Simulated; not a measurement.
A set of 12 reactions (ligand exchange), with CCSD(T)/CBS values in kJ/mol:

| reaction | ΔE |
| --- | --- |
| `C[Si](O)(Cl)C#N` + H₂S → `C[Si](O)(S)Cl` + `C#N` | -24.9 |
| `N[AsH][SiH3]` + H₂S → `N[AsH]S` + SiH₄ | -7.3 |
| `[Cl][Sn][Br]` + HCl → `[Cl][Sn][Cl]` + HBr | 14.8 |
| `C[O][AlH][Br]` + NH₃ → `[NH2][AlH][Br]` + CH₃OH | 42.9 |
| `C[SiH2][SnH2][CH3]` + H₂S → `[CH3][SnH2][SiH2]S` + CH₄ | -65.7 |
| `O=C=N[SiH](F)Cl` + `C[SeH]` → `C[Se][SiH](F)Cl` + `N=C=O` | 37.2 |
| `C[SiH2]O[SiH3]` + NH₃ → `N[SiH2]O[SiH3]` + CH₄ | -65.2 |
| `N[Si](N)([SiH3])Cl` + HCl → `N[Si](N)(Cl)Cl` + SiH₄ | -114.4 |
| `N[Si@H](F)S[Si@@H](N)O` + HCl → `N[SiH](F)Cl` + `N[SiH](O)S` | -24.0 |
| `CC(F)[SiH2]F` + NH₃ → `CC(F)[SiH2]N` + H–F | 82.0 |
| `BC[SiH2]S[SiH3]` + HCl → `[SiH3]S[SiH2]Cl` + `BC` | -81.0 |
| `C[SiH2]CSS` + `[NH2][ZnH]` → `C[SiH2][NH][ZnH]` + `CSS` | -70.1 |

Gas-phase electronic energies from the program, PBE0-D4/def2-TZVP geometries. CBS: MP2 limit from def2 TZ/QZ plus the TZ coupled-cluster correction, frozen cores. This one scheme is used for every species. Functionals use def2-TZVPP. B3LYP here is the variant with VWN-RPA as its local correlation; programs differ in this. def2 core potentials past Kr. For As, Br, Se, Sn outer-core shells are correlated without core-valence functions, which leaves a few kJ/mol of doubt a bond. Scalar relativity is left out up to krypton. One conformer a species, not always the lowest.

(1) Give the mean, mean absolute and largest difference (level minus CCSD(T)/CBS, kJ/mol) for: PBE-D4, r2SCAN-D4, PBE0-D4, B3LYP-D4, ωB97M-V, B2PLYP, B3LYP, HF/def2-TZVPP, MP2/def2-TZVPP, CCSD/def2-TZVPP, CCSD(T)/def2-TZVPP, HF/def2-QZVPP, SCS-MP2/def2-QZVPP, CCSD/CBS(def2). (Best estimate.)

The largest T1 diagnostic in the set is 0.018, for `N=C=O` (customary mark 0.02).

CCSD(T)/CBS is a level of theory with its own doubt, and the functionals carry their triple-zeta basis error, so these figures describe this set and don't rank the functionals.

Answers

(1) The program gave:
```json
{"level": "PBE-D4", "mean": "1.8", "mean absolute": "5.9", "largest": "15.2"}
{"level": "r2SCAN-D4", "mean": "-0.3", "mean absolute": "1.8", "largest": "5.8"}
{"level": "PBE0-D4", "mean": "0.8", "mean absolute": "3.3", "largest": "8.1"}
{"level": "B3LYP-D4", "mean": "0.1", "mean absolute": "2.7", "largest": "-5.7"}
{"level": "ωB97M-V", "mean": "-0.7", "mean absolute": "2.2", "largest": "-7.3"}
{"level": "B2PLYP", "mean": "-1.3", "mean absolute": "4.8", "largest": "-9.5"}
{"level": "B3LYP", "mean": "-1.5", "mean absolute": "6.0", "largest": "-15.2"}
{"level": "HF/def2-TZVPP", "mean": "-4.8", "mean absolute": "14.2", "largest": "-29.6"}
{"level": "MP2/def2-TZVPP", "mean": "-0.6", "mean absolute": "2.4", "largest": "-8.5"}
{"level": "CCSD/def2-TZVPP", "mean": "1.0", "mean absolute": "3.2", "largest": "10.5"}
{"level": "CCSD(T)/def2-TZVPP", "mean": "1.6", "mean absolute": "2.3", "largest": "6.1"}
{"level": "HF/def2-QZVPP", "mean": "-4.8", "mean absolute": "14.9", "largest": "30.3"}
{"level": "SCS-MP2/def2-QZVPP", "mean": "-1.7", "mean absolute": "4.1", "largest": "-9.1"}
{"level": "CCSD/CBS(def2)", "mean": "-0.5", "mean absolute": "2.1", "largest": "-5.7"}
```

Wall-clock times of runs on species here (2 to 14 atoms): PBE-D4/def2-TZVPP single point (39 runs), 0.2 to 16 s each on 2 to 4 threads, plus one NVIDIA H100 GPU for 2 of the runs; B3LYP-D4/def2-TZVPP single point (39 runs), 0.25 to 14 s each on 2 to 4 threads, plus one NVIDIA H100 GPU for 2 of the runs; B97M-V/def2-TZVPP single point (29 runs), 0.45 to 19 s each on 2 to 4 threads; wB97M-V/def2-TZVPP single point (39 runs), 0.55 to 23 s each on 2 to 4 threads, plus one NVIDIA H100 GPU for 2 of the runs; PBE0-D4/def2-TZVP relaxation (39 runs), 0.6 s to 2.2 min each on 2 to 4 threads, plus one NVIDIA H100 GPU for 2 of the runs; PBE0-D4/def2-TZVP vibrational analysis (29 runs), 1.2 s to 6.1 min each on 2 to 4 threads. They ran on various AMD EPYC, Arm Neoverse and Intel Xeon processors (where recorded). Some hosts and some GPUs were shared, and the program was a development build.
